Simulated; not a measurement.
The numbers below are computed, except where a source is named.
The dysprosium ion Dy14+, configuration [Kr] 4d10 4f4 5s2. Code: a radial shooting solver on a logarithmic mesh with Libxc functionals. Model: Dirac Kohn-Sham, relativistic LDA (MacDonald-Vosko exchange, VWN5 correlation), spin-unpolarised, spherical densities, finite nucleus; open shells fill j = l - 1/2 first; Fermi nuclear charge, rms radius 5.2218 fm.

Unscreened Slater integrals over Kohn-Sham orbitals (hartree). Large and small components are both included. Empty in this configuration: 4f7/2.

F0(4f5/2,4f5/2): 1.4706
F2(4f5/2,4f5/2): 0.74460
F4(4f5/2,4f5/2): 0.47743
F0(4f5/2,5s1/2): 0.99745
G3(4f5/2,5s1/2): 0.14091
F0(4f5/2,4d5/2): 1.4979
F2(4f5/2,4d5/2): 0.74742
F4(4f5/2,4d5/2): 0.48490
G1(4f5/2,4d5/2): 0.85590
G3(4f5/2,4d5/2): 0.55537
G5(4f5/2,4d5/2): 0.39788
F0(4f5/2,4d3/2): 1.5090
F2(4f5/2,4d3/2): 0.75327
G1(4f5/2,4d3/2): 0.86861
G3(4f5/2,4d3/2): 0.56231
F0(4f5/2,4f7/2): 1.4658
F2(4f5/2,4f7/2): 0.74255
F4(4f5/2,4f7/2): 0.47619
G2(4f5/2,4f7/2): 0.74026
G4(4f5/2,4f7/2): 0.47479
G6(4f5/2,4f7/2): 0.34470
F0(5s1/2,5s1/2): 0.84208
F0(5s1/2,4d5/2): 1.0098
G2(5s1/2,4d5/2): 0.11865
F0(5s1/2,4d3/2): 1.0127
G2(5s1/2,4d3/2): 0.11499
F0(5s1/2,4f7/2): 0.99611
G3(5s1/2,4f7/2): 0.14253
F0(4d5/2,4d5/2): 1.5418
F2(4d5/2,4d5/2): 0.78729
F4(4d5/2,4d5/2): 0.52980
F0(4d5/2,4d3/2): 1.5534
F2(4d5/2,4d3/2): 0.79236
G2(4d5/2,4d3/2): 0.79041
G4(4d5/2,4d3/2): 0.53196
F0(4d5/2,4f7/2): 1.4929
F2(4d5/2,4f7/2): 0.74584
F4(4d5/2,4f7/2): 0.48414
G1(4d5/2,4f7/2): 0.85673
G3(4d5/2,4f7/2): 0.55575
G5(4d5/2,4f7/2): 0.39811
F0(4d3/2,4d3/2): 1.5654
F2(4d3/2,4d3/2): 0.79801
F0(4d3/2,4f7/2): 1.5039
F2(4d3/2,4f7/2): 0.75153
G3(4d3/2,4f7/2): 0.56053
G5(4d3/2,4f7/2): 0.40116
F0(4f7/2,4f7/2): 1.4610
F2(4f7/2,4f7/2): 0.74056
F4(4f7/2,4f7/2): 0.47501
F6(4f7/2,4f7/2): 0.34486

The run behind this needed 0.11 s of wall time on one thread (processor not recorded).
